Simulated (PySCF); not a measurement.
Compound: C3H9PSi.
Cartesian coordinates in Å at the GFN2-xTB, normal-mode sample at 300 K level; atoms count from 1:
```
atom  x, y, z in Å
C1    -2.1474    0.6270   -0.2548
C2    -1.0574    0.9820    0.4429
P3     0.1034   -0.1259    1.0830
C4    -0.0959   -1.6548    0.0088
Si5    2.0737    0.5196    0.3798
H6    -2.8687    1.3628   -0.6089
H7    -2.3233   -0.4487   -0.5392
H8    -0.8507    2.0411    0.6237
H9     0.6356   -2.4873    0.2697
H10   -1.0621   -2.0807    0.1441
H11   -0.0497   -1.2924   -1.0661
H12    2.2812    0.6884   -1.0250
H13    2.1955    1.6907    1.2379
H14    3.0457   -0.4371    0.7831
```

Computed, not measured: PySCF 2.14.0, density-fitted response routines, TDDFT B3LYP/def2-SVPD, vertical, gas phase, core orbitals frozen in the response. The geometry is no minimum: it is one classical normal-mode sample at 300 K about the GFN2-xTB minimum, 0.45 eV above it at that level.

Ground-to-excited transition dipoles (e·a0, same axes as the geometry; the sign carries no meaning), for the states with f of 0.002 or more among the lowest 5:

```
state  E (eV)      μx      μy      μz
   S1   4.925  -1.250   0.244  -0.420
   S2   5.107  -0.115  -0.388   0.130
   S3   5.609  -0.481   0.150   0.190
   S4   5.826   0.556   0.212   0.011
   S5   6.082  -0.100  -0.227   0.515
```

**Question.** What oscillator strength does each state have?

**Answer.** f = (2/3) ΔE |μ|² with ΔE in hartree (27.2114 eV).

```csv
state,|μ|² (au),|μ| (D),f
S1,1.798,3.41,0.217
S2,0.180,1.08,0.023
S3,0.291,1.37,0.040
S4,0.354,1.51,0.051
S5,0.327,1.45,0.049
```

**Question.** What angle do the transition dipoles of S1 and S4 make?

**Answer.** |cos θ| = |μa·μb| / (|μa| |μb|) = 0.81, so θ ≈ 36° (taken between 0 and 90°, since the signs are arbitrary).

**Question.** What peak molar absorption coefficient would the strongest computed level give as a lone Gaussian band 0.5 eV wide at half height?

**Answer.** ε(max) = 2.175×10⁸ f / FWHM, with the width in cm⁻¹. S1: 2.175×10⁸ × 0.2169 / 4033 ≈ 12000 L mol⁻¹ cm⁻¹.

Timing: the TDDFT B3LYP/def2-SVPD run behind this (14 atoms in its input) needed 62 s on one thread (processor not recorded).
